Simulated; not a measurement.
Problem. Coulomb parameter of the 6d shell of the hassium ion Hs+ in the model configuration [Rn] 5f14 6d5.5 7s1.5, as a second difference U = [E(n + 0.25) + E(n - 0.25) - 2 E(n)] / (0.25)^2 with all orbitals relaxed. "Bare": the charge of the atom changes with n. "Screened": the 7s shell takes up the change at fixed total charge, which measures U(6d,6d) + U(7s,7s) - 2 U(6d,7s). All-electron calculation, scalar-relativistic Kohn-Sham, PBEsol, spin-unpolarised, spherical densities, point nucleus. Program: a radial shooting solver on a logarithmic mesh with Libxc functionals. Estimate both.

Solution. U(bare) = 9.530 eV, U(screened by 7s) = 0.399 eV, against the Slater integral F0(6d,6d) = 12.489 eV with frozen orbitals.

Cost: 5 timed runs behind this took 0.28 to 0.29 s of wall time each (median 0.28 s), on one thread (processor not recorded).
